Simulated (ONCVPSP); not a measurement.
**Building the ONCV potential for La (PBEsol, scalar-relativistic).**

```json
{
  "Element": "lanthanum (La)",
  "Generator": "ONCVPSP 4.0.1",
  "Type": "optimised norm-conserving Vanderbilt (ONCV)",
  "Functional": "PBEsol",
  "Relativity": "scalar-relativistic",
  "Frozen core": "[Kr] 4d10",
  "Valence charge": "11",
  "Reference configuration": "5s2 5p6 5d1 6s1 (charge +1)",
  "Partial waves": "5s+6s: rc 2.00 bohr, ncon 4, nbas 7, qcut 6 1/bohr, 2 projectors; 5p: rc 2.20 bohr, ncon 4, nbas 7, qcut 6.1 1/bohr, 1 projector; 5d: rc 2.55 bohr, ncon 5, nbas 10, qcut 4.5 1/bohr, 2 projectors, debl 3.2 Ha; f scattering state at 0.16 Ha: rc 2.40 bohr, ncon 4, nbas 8, qcut 4.4 1/bohr, 2 projectors, debl 1.8 Ha",
  "Local potential": "polynomial inside 1.95 bohr (lpopt 5, dvloc0 3 Ha)",
  "Core correction": "Teter function, fcfact 4.5, rcfact 1.55"
}
```

All-electron outer shells of the reference configuration (PBEsol, scalar-relativistic, ld1.x):

```csv
shell,level (eV),outermost node (bohr),outermost maximum (bohr)
5s,-44.79,0.77,1.41
5p,-28.22,0.83,1.58
5d,-8.53,0.95,2.19
6s,-8.37,1.85,3.60
```

(1) Does the generator finish with these settings?

## Answers

(1) No. ONCVPSP 4.0.1 stopped with "ERROR pspot: first pseudo wave function has node, program will stop": the optimised pseudo-wave of the first projector has a node, so the radial equation cannot be inverted for a potential. It happened in the s channel.

The ONCVPSP run behind this lasted 0.22 s of wall time on one thread (processor not recorded).
